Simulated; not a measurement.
The gradient vanishes at this geometry of CH8Si3 (drawn as C1[SiH2][SiH2][SiH2]1).

```xyz
12

C     -0.5139    -1.0378     0.7179
Si     0.9694     0.1126     1.0763
Si     0.8619     0.9002    -1.1468
Si    -1.2714    -0.0086    -0.7031
H     -1.1738    -1.2685     1.5646
H     -0.1353    -1.9875     0.3059
H      2.1972    -0.5571     1.6177
H      0.5642     1.1929     2.0335
H      1.6586     0.0518    -2.0921
H      1.0548     2.3435    -1.4883
H     -2.0291    -0.7857    -1.7381
H     -2.1827     1.0442    -0.1476
```
Charge 0, spin multiplicity 1.

### Question
Is this stationary point a minimum or a saddle point for PBE/def2-TZVP, restricted? Give the evidence from the Hessian.

### Answer
Minimum. Modes (cm⁻¹): 106, 241, 298, 348, 387, 427 (the lowest ones).
